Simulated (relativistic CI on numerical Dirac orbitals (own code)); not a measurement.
## Pu²⁺: 5f valence photoemission

Computed with this model: Dirac-Coulomb-Breit CI, separate exchange-only KLI orbitals for each configuration, model QED, multiplet model of photoemission in the sudden approximation, unscaled Slater integrals; configurations [Rn] 5f6 → [Rn] 5f5; 300 K; Lorentzian 0.28 eV and Gaussian 0.3 eV FWHM. Energies are those of the free ion, without screening or charge transfer. The energies are binding energies and can lie tens of eV above those of solids. S is read from ⟨S²⟩ = S(S + 1).

free ion: ground-state S = 2.70, centroid 19.79 eV. Peaks (eV, height): 19.1 (100), 20.1 (59), 21.8 (13), 22.7 (10).

Strongest unbroadened transitions for free ion:

| Energy (eV) | Relative strength |
| --- | --- |
| 18.89 | 0.4 |
| 19.05 | 100.0 |
| 19.23 | 0.4 |
| 19.38 | 47.7 |
| 19.91 | 0.2 |
| 20.07 | 60.8 |
| 20.20 | 0.2 |
| 20.36 | 9.1 |
| 21.04 | 0.2 |
| 21.79 | 12.7 |
| 22.11 | 1.6 |
| 22.56 | 0.2 |
| 22.73 | 9.9 |
| 22.97 | 0.2 |
| 23.14 | 0.5 |
| 23.39 | 0.2 |
| 23.62 | 0.3 |
| 23.75 | 0.9 |
